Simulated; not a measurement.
`[CH3][Cd][OH]` + `C[O][Al]([OH])[SiH3]` → `C[O][Cd][OH]` + `[CH3][Al]([OH])[SiH3]`  (redistribution)

Computed with an electronic-structure code on PBE0-D4/def2-TZVP structures; ΔE is electronic, products minus reactants. CCSD(T)/CBS is the MP2 limit (def2-TZVPP, def2-QZVPP) plus CCSD(T) − MP2 in def2-TZVPP, frozen cores. def2 core potentials past Kr. For Cd outer-core shells are correlated without core-valence functions, which leaves a few kJ/mol of doubt a bond. Each species was taken in one conformer, which may not be the lowest.

`[CH3][Cd][OH]`:

```xyz
7

C     0.402    1.244   -0.389
Cd   -0.334   -0.610    0.218
O    -1.144   -2.313    0.804
H     0.025    1.489   -1.383
H     1.492    1.219   -0.421
H     0.087    2.018    0.311
H    -0.528   -3.046    0.860
```

`C[O][Al]([OH])[SiH3]`:

```xyz
12

C     1.493    0.462   -1.544
O     1.006    1.013   -0.356
Al   -0.157    0.594    0.789
O    -0.401    1.617    2.114
Si   -1.510   -1.428    0.623
H     1.001   -0.484   -1.803
H     1.341    1.160   -2.374
H     2.568    0.271   -1.458
H     0.088    2.427    2.252
H    -2.963   -1.104    0.567
H    -1.174   -2.205   -0.604
H    -1.292   -2.323    1.794
```

`C[O][Cd][OH]`:

Cartesian coordinates in Å:
```
C 0.793 -1.168 -0.830
O -0.341 -1.013 -0.025
Cd -0.906 0.737 0.652
O -1.654 2.430 1.291
H 1.725 -0.867 -0.330
H 0.732 -0.615 -1.779
H 0.891 -2.231 -1.082
H -1.239 2.728 2.103
```

`[CH3][Al]([OH])[SiH3]`:

```xyz
11

C    -0.743   -0.197    1.877
Al   -0.565   -0.142   -0.057
O    -1.956   -0.493   -0.973
Si    1.525    0.394   -1.241
H    -1.764   -0.444    2.180
H    -0.478    0.766    2.326
H    -0.069   -0.941    2.314
H    -1.963   -0.490   -1.928
H     2.048    1.737   -0.852
H     2.603   -0.589   -0.923
H     1.363    0.399   -2.724
```

```tsv
species	CCSD(T)/CBS(def2) energy (Eh)
`[CH3][Cd][OH]`	-283.34678
`C[O][Al]([OH])[SiH3]`	-723.80257
`C[O][Cd][OH]`	-358.50510
`[CH3][Al]([OH])[SiH3]`	-648.59287
```

Q: Work out ΔE.

A: ΔE = (-358.50510) + (-648.59287) − (-283.34678) − (-723.80257) = 0.05138 Eh = +134.9 kJ/mol.

Largest T1 diagnostic among the species: 0.017.

Leaving LDA and LC-ωPBE aside and taking each functional with its dispersion term where it has one, the values, not all of them listed here, spread over 20.1 kJ/mol, from revPBE-D4 to BHLYP-D4. LDA lies +11.7 kJ/mol from PBE without D4. From PBE to PBE0 (25 % exact exchange), in def2-TZVPP and without D4, ΔE moves by +7.2 kJ/mol.

Wall-clock times of runs on species here (7 to 12 atoms): revPBE-D4/def2-TZVPP single point (4 runs), 1.1 to 2 s each; BHLYP-D4/def2-TZVPP single point (4 runs), 1.2 to 3.7 s each; PBE-D4/def2-TZVPP single point (4 runs), 1.2 to 2.9 s each; MP2/def2-QZVPP single point (4 runs), 6.5 to 30 s each; PBE0-D4/def2-TZVP relaxation (4 runs), 13 s to 1.8 min each; CCSD(T)/def2-TZVPP single point (4 runs), 56 s to 4.5 min each. They ran on 2 to 4 threads of various Arm Neoverse and Intel Xeon processors (where recorded). Some hosts were shared, and the program was a development build.
